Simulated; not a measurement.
Values are calculated unless marked as measured or tabulated.
Question: All-electron atom: the californium ion Cf3+ in [Rn] 5f9 (the NIST ground configuration). Code: a radial shooting solver on a logarithmic mesh with Libxc functionals. Model: Dirac Kohn-Sham, BLYP, spin-unpolarised, spherical densities, point nucleus; open shells are shared between the two j in proportion to 2j + 1. Some entries of the table are withheld. Estimate them.

orbital     occ.  eigenvalue (hartree)  <r^2> (bohr^2)  <1/r> (bohr^-1)
1s1/2          2             -4979.308       0.0002170            139.0
2s1/2          2             -953.7670        0.003165            35.63
2p1/2          2             -921.0814        0.002150            35.45
2p3/2          4             -727.2462        0.003309            24.53
3s1/2          2             -246.2893         0.02055            12.84
3p1/2          2             -231.5216         0.01835            12.71
3p3/2          4             -186.1126         0.02440            9.808
3d3/2          4             -163.5066         0.01816            9.713
3d5/2          6             -154.6636         0.01974            9.171
4s1/2          2                   (1)         0.09405            5.502
4p1/2          2                   (2)         0.09314            5.381
4p3/2          4                   (3)          0.1193            4.386
4d3/2          4             -36.29347          0.1167              (4)
4d5/2          6             -34.10574          0.1247              (5)
4f5/2          6             -20.26077          0.1142              (6)
4f7/2          8             -19.66119          0.1179              (7)
5s1/2          2             -15.80945          0.3883            2.486
5p1/2          2             -13.06686          0.4160            2.370
5p3/2          4              -9.95614          0.5330            1.992
5d3/2          4              -5.98249          0.6502              (8)
5d5/2          6              -5.51989          0.6986              (9)
6s1/2          2              -3.09250           1.855            1.045
6p1/2          2              -2.27164           2.291           0.9306
6p3/2          4              -1.76185           3.133           0.7720
5f5/2    3.85714              -1.22484           1.500            1.193
5f7/2    5.14286              -1.16097           1.593            1.160

Answer: 
(1) 4s1/2 eigenvalue (hartree): -65.77235
(2) 4p1/2 eigenvalue (hartree): -59.01486
(3) 4p3/2 eigenvalue (hartree): -46.80146
(4) 4d3/2 <1/r> (bohr^-1): 4.213
(5) 4d5/2 <1/r> (bohr^-1): 4.022
(6) 4f5/2 <1/r> (bohr^-1): 3.778
(7) 4f7/2 <1/r> (bohr^-1): 3.706
(8) 5d3/2 <1/r> (bohr^-1): 1.774
(9) 5d5/2 <1/r> (bohr^-1): 1.698

Cost: the calculation behind this needed 0.24 s on one thread (processor not recorded).
